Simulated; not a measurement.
Input (revPBE/def2-TZVPD):

Input:
```yaml
crystal:
  periodic: [false, false, false]
  atoms:
    - {symbol: Pb, position_ang: [0.00370110, -0.00395228, 0.48272304]}
    - {symbol: Cl, position_ang: [1.30562040, 1.59907514, -1.16127885]}
    - {symbol: Cl, position_ang: [-1.32347278, -1.58001119, -1.16714994]}
basis:
  gaussian:
    orbitals: def2-TZVPD
hamiltonian:
  xc: {name: revPBE}
total_charge: -1
magnetization: {spin_polarized: true, initial_magnetization: 1}
output: {forces: true}
```

End of the output:

```
WARN dft: RAYON_NUM_THREADS=1 ignored (pool sized by the plan → 1); use --threads N
Functional definition: revPBE
integrals: 0.07 GiB planned
956 factors; their error is unknown
mean field: 0.59 GiB planned
mean field evaluation 1: about -30296.5905 eV, gradient 1.1e1 eV
mean field evaluation 2: about -30295.9912 eV, gradient 1.7e1 eV
mean field evaluation 4: about -30296.9652 eV, gradient 8.0e-1 eV
mean field evaluation 8: about -30296.9528 eV, gradient 1.7e-2 eV
mean field evaluation 16: about -30295.6884 eV, gradient 3.6e0 eV
mean field -30296.95279131 eV, -1113.3924790685 hartree, gradient 2.3e-5 eV, S^2 0.752382; 0 other end points of the search recorded, 0 dependent functions left out
the calculation of the forces begins
reference -30296.95284348 eV, -1113.3924809856 hartree; 29, 28 occupied and 119, 120 virtual orbitals, 956 factors
Total energy: -30296.95284348 eV, -1113.3924809856 hartree
Atom 0 at     0.003701    -0.003952     0.482723 Å, force     0.000778    -0.000831     0.101471 eV/Å
Atom 1 at     1.305620     1.599075    -1.161279 Å, force     0.048450     0.059472    -0.050626 eV/Å
Atom 2 at    -1.323473    -1.580011    -1.167150 Å, force    -0.049228    -0.058641    -0.050844 eV/Å
Dipole moment:     0.007785    -0.008314     1.015438 e Å
```
